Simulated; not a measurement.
Problem. The mean radii <r> (bohr) of the occupied orbitals of an atom or ion are listed with their occupations. All-electron calculation, scalar-relativistic Kohn-Sham, LDA (Slater exchange, Perdew-Zunger correlation), spin-polarised, spherical densities, finite nucleus; Fermi nuclear charge, rms radius of each element as measured or else 0.836 A^(1/3) + 0.57 fm. Program: a radial shooting solver on a logarithmic mesh with Libxc functionals.

| orbital | occ. | <r> |
|---|---|---|
| 1s down | 1 | 0.01125 |
| 1s up | 1 | 0.01125 |
| 2s down | 1 | 0.04715 |
| 2s up | 1 | 0.04715 |
| 2p down | 3 | 0.04577 |
| 2p up | 3 | 0.04577 |
| 3s up | 1 | 0.1222 |
| 3s down | 1 | 0.1222 |
| 3p up | 3 | 0.1295 |
| 3p down | 3 | 0.1295 |
| 3d up | 5 | 0.1187 |
| 3d down | 5 | 0.1187 |
| 4s up | 1 | 0.2617 |
| 4s down | 1 | 0.2617 |
| 4p up | 3 | 0.2878 |
| 4p down | 3 | 0.2878 |
| 4d up | 5 | 0.2971 |
| 4d down | 5 | 0.2971 |
| 4f up | 7 | 0.2851 |
| 4f down | 7 | 0.2851 |
| 5s up | 1 | 0.5249 |
| 5s down | 1 | 0.5249 |
| 5p up | 3 | 0.5996 |
| 5p down | 3 | 0.5996 |
| 5d up | 5 | 0.6881 |
| 5d down | 5 | 0.6881 |
| 6s up | 1 | 1.136 |
| 6s down | 1 | 1.136 |
| 6p up | 3 | 1.428 |
| 6p down | 3 | 1.425 |
| 5f up | 7 | 0.9318 |
| 5f down | 7 | 0.9312 |
| 6f up | 1 | 4.268 |

Name the element and its charge. Open shells, if any, are filled with parallel spins first.

Solution. Z = 104, rutherfordium, charge +3: Rf3+ in [Rn] 5f14 6f1. The 1s radius gives Z: for a bare nucleus <r> = (2 gamma + 1)/(2Z) with gamma = sqrt(1 - (Z/c)^2), 0.01107 bohr for Z = 104, and screening makes it slightly larger (0.01125 here). The occupations add up to 101, and the charge is Z minus that.

Time and hardware: the calculation behind this needed 0.48 s of wall time on one thread (processor not recorded).
